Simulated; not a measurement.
C6H9Br3FeN3⁻, that is mer-FeBr3(NCMe)3 with one electron more. Charge -1, multiplicity 3. Geometry PBE-D4/def2-SVP, that of the neutral doublet; atoms count from 1.

| atom | x (Å) | y (Å) | z (Å) |
| --- | --- | --- | --- |
| Fe1 | 0.601 | -0.591 | -0.073 |
| Br2 | -1.115 | -1.830 | -1.258 |
| Br3 | 2.005 | 0.958 | 1.153 |
| Br4 | 2.268 | -2.270 | -0.292 |
| N5 | -0.763 | 0.773 | 0.102 |
| C6 | -1.590 | 1.588 | 0.203 |
| C7 | -2.628 | 2.595 | 0.322 |
| H8 | -3.571 | 2.230 | -0.133 |
| H9 | -2.323 | 3.527 | -0.195 |
| H10 | -2.816 | 2.831 | 1.389 |
| N11 | 0.090 | -1.400 | 1.521 |
| C12 | -0.178 | -1.957 | 2.510 |
| C13 | -0.473 | -2.687 | 3.728 |
| H14 | 0.204 | -3.563 | 3.812 |
| H15 | -1.519 | -3.054 | 3.722 |
| H16 | -0.321 | -2.042 | 4.617 |
| N17 | 1.204 | 0.124 | -1.678 |
| C18 | 1.634 | 0.521 | -2.687 |
| C19 | 2.205 | 0.975 | -3.941 |
| H20 | 3.012 | 0.281 | -4.257 |
| H21 | 2.640 | 1.989 | -3.828 |
| H22 | 1.434 | 1.000 | -4.737 |

Single mean-field runs in def2-TZVP are fitted with def2-universal-jkfit. At PBE0-D4/def2-TZVP a singlet of charge -1 lies 0.34 eV below the triplet at the same geometry.

**Question.** Estimate the Mulliken populations from the PBE0/def2-TZVP orbitals of the program.

**Answer.** 
```csv
atom,charge (e),spin (α − β),d electrons
Fe1,-0.17,1.89,6.57
Br2,-0.64,0.09,–
Br3,-0.64,0.10,–
Br4,-0.62,0.06,–
N5,0.22,0.02,–
C6,-0.15,-0.02,–
C7,-0.28,0.00,–
H8,0.16,0.00,–
H9,0.16,0.00,–
H10,0.16,0.00,–
N11,0.31,-0.02,–
C12,-0.07,-0.05,–
C13,-0.29,0.00,–
H14,0.17,0.00,–
H15,0.15,0.00,–
H16,0.15,0.00,–
N17,0.31,-0.02,–
C18,-0.07,-0.05,–
C19,-0.29,0.00,–
H20,0.17,0.00,–
H21,0.15,0.00,–
H22,0.15,0.00,–
```
Mulliken values depend strongly on the basis.

**Question.** Where does the spin sit?

**Answer.** Summed by element: Fe 1.89, Br 0.25, N -0.01, C -0.11, H -0.02, of 2 unpaired in all. Largest on single atoms: Fe1 1.89, Br3 0.10, Br2 0.09.

**Question.** And the Mayer bond orders between heavy atoms (over 0.3)?

**Answer.** Fe1–Br2 0.67 (2.43 Å); Fe1–Br3 0.67 (2.42 Å); Fe1–Br4 0.76 (2.38 Å); Fe1–N5 0.51 (1.94 Å); Fe1–N11 0.73 (1.86 Å); Fe1–N17 0.73 (1.86 Å); N5–C6 2.73 (1.17 Å); C6–C7 0.97 (1.45 Å); N11–C12 2.62 (1.17 Å); C12–C13 0.97 (1.45 Å); N17–C18 2.62 (1.17 Å); C18–C19 0.97 (1.45 Å).
